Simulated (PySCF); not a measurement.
## Assigning NMR signals

Molfile (atoms numbered from 1):
```
C8H12
     RDKit          3D

 20 21  0  0  0  0  0  0  0  0999 V2000
   -2.4965   -0.2542    0.1269 C   0  0  0  0  0  0  0  0  0  0  0  0
   -1.0769    0.0151   -0.2200 C   0  0  0  0  0  0  0  0  0  0  0  0
   -0.3913   -0.2906   -1.3173 C   0  0  0  0  0  0  0  0  0  0  0  0
    1.0394    0.1316   -1.0998 C   0  0  2  0  0  0  0  0  0  0  0  0
    1.6141   -0.8508   -0.0522 C   0  0  0  0  0  0  0  0  0  0  0  0
    0.8229   -0.4937    1.2201 C   0  0  0  0  0  0  0  0  0  0  0  0
   -0.0980    0.6531    0.7430 C   0  0  1  0  0  0  0  0  0  0  0  0
    0.8303    1.3786   -0.2348 C   0  0  0  0  0  0  0  0  0  0  0  0
   -3.0067   -0.7538   -0.6928 H   0  0  0  0  0  0  0  0  0  0  0  0
   -3.0169    0.6770    0.3521 H   0  0  0  0  0  0  0  0  0  0  0  0
   -2.5528   -0.8857    1.0138 H   0  0  0  0  0  0  0  0  0  0  0  0
   -0.7406   -0.8094   -2.1916 H   0  0  0  0  0  0  0  0  0  0  0  0
    1.6480    0.2386   -1.9947 H   0  0  0  0  0  0  0  0  0  0  0  0
    1.4674   -1.8863   -0.3559 H   0  0  0  0  0  0  0  0  0  0  0  0
    2.6824   -0.6813    0.0828 H   0  0  0  0  0  0  0  0  0  0  0  0
    0.2444   -1.3352    1.6001 H   0  0  0  0  0  0  0  0  0  0  0  0
    1.4835   -0.1456    2.0141 H   0  0  0  0  0  0  0  0  0  0  0  0
   -0.5373    1.2398    1.5468 H   0  0  0  0  0  0  0  0  0  0  0  0
    0.3347    2.1874   -0.7703 H   0  0  0  0  0  0  0  0  0  0  0  0
    1.7449    1.7487    0.2265 H   0  0  0  0  0  0  0  0  0  0  0  0
  1  2  1  0
  2  3  2  0
  3  4  1  0
  4  5  1  0
  5  6  1  0
  6  7  1  0
  7  8  1  0
  7  2  1  0
  8  4  1  0
  1  9  1  0
  1 10  1  0
  1 11  1  0
  3 12  1  0
  4 13  1  6
  5 14  1  0
  5 15  1  0
  6 16  1  0
  6 17  1  0
  7 18  1  1
  8 19  1  0
  8 20  1  0
M  END
```

Computational details: GFN2-xTB structure, NMR shieldings at PBE0/pcSseg-1/GIAO, in PySCF 2.14.0 with density-fitted response routines (one averaged value for each set of equivalent atoms, a single conformation, non-relativistic, no solvent).

Chemical shifts δ = σref − σ; ¹³C (186.93 ppm) and ¹H (31.72 ppm) against TMS, all at this level.

Q: Assign these signals to the numbered atoms. ¹³C{¹H} NMR (computed): δ 155.1 (C), 136.9 (CH), 52.3 (CH2), 49.6 (CH), 45.7 (CH), 29.9 (CH2), 26.8 (CH2), 18.1 (CH3).

A: 
| δ (ppm) | atoms | environment | reason |
| --- | --- | --- | --- |
| 155.1 | C2 | fully substituted alkene carbon | as expected for a trigonal carbon in a double bond |
| 136.9 | C3 | alkene CH | an sp2 carbon of a C=C bond |
| 52.3 | C8 | sp3 CH2 in a ring | saturated and bonded to C and H only |
| 49.6 | C7 | allylic sp3 CH | saturated and bonded to C and H only |
| 45.7 | C4 | allylic sp3 CH | – |
| 29.9 | C5 | sp3 CH2 in a ring | aliphatic region, no heteroatom directly attached |
| 26.8 | C6 | sp3 CH2 in a ring | – |
| 18.1 | C1 | allylic methyl carbon | aliphatic region, no heteroatom directly attached |

Q: Assign these signals to the numbered atoms. ¹H NMR (500 MHz, computed): δ 5.95 (d, 1H), 2.64 (m, 1H), 2.42 (m, 1H), 1.91 (s, 3H), 1.78 (m, 1H), 1.68 (m, 1H), 1.43 (m, 1H), 1.14 (m, 1H), 1.03 (m, 1H), 1.01 (m, 1H).

A: 
5.95 → H12, hydrogen on an alkene CH: attached to an sp2 carbon and in the plane of the double bond
2.64 → H13, hydrogen on an allylic sp3 CH: allylic position
2.42 → H18, hydrogen on an allylic sp3 CH
1.91 → H9/H10/H11, hydrogen on an allylic methyl carbon: allylic position
1.78 → H15, hydrogen on an sp3 CH2 in a ring
1.68 → H17, hydrogen on an sp3 CH2 in a ring
1.43 → H19, hydrogen on an sp3 CH2 in a ring
1.14 → H14, hydrogen on an sp3 CH2 in a ring
1.03 → H20, hydrogen on an sp3 CH2 in a ring
1.01 → H16, hydrogen on an sp3 CH2 in a ring

H15 and H17; H14 and H20; H20 and H16 lie closer than the usual error of such a calculation, so a measured spectrum could show them in the other order.

Shifts are as computed. Against solution values, carbons near 30 ppm lie about +3 ppm off and those near 130 ppm about +5 ppm. Of 1211 compounds with measured shifts, 218 miss one by over three times the rms of a fit or turn the order of signals round; such compounds aren't used in these exercises. No couplings were computed; multiplicities are counted from neighbouring protons, with m where these are inequivalent, close in shift, in a saturated or five-membered ring or joined by F or P, and br s for small geminal =CH2 splittings.

The PBE0/pcSseg-1 NMR shielding run behind this (20 atoms in its input) took 32 s on one thread (processor not recorded).
